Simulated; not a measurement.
The gradient vanishes at this geometry of MoH4.

```xyz
5

Mo     0.1990    -0.1764     0.6144
H      1.5565     0.3463    -0.2332
H     -0.1413     1.2620    -0.1217
H     -1.2606     0.1297    -0.0933
H     -0.3535    -1.5615    -0.1663
```
Charge 0, spin multiplicity 3.

Is this stationary point a minimum or a saddle point for CCSD(T)/def2-TZVP with def2 ECPs, unrestricted, no frozen orbitals? Give the evidence from the Hessian.

First-order saddle, 218i cm⁻¹. Harmonic wavenumbers (cm⁻¹): 218i, 373, 745, 799, 887, 1916 (the lowest ones). The lowest imaginary mode moves mainly H3, H4, H2, H5. Stepping along it and relaxing lowers the energy by 48.3 kJ/mol: the bonds are kept, in a shape that is tetrahedral (that point against this one: sorted bond angles differing by up to 52°), and the point group is then Td (minimum). Frozen orbitals beyond the core potentials: 0. Spin–orbit coupling is left out, which matters for heavy atoms. At the first point: <S²> of the reference determinant is 2.17 against 2.00 for a pure state. At the end point: <S²> of the reference determinant is 2.11 against 2.00 for a pure state.
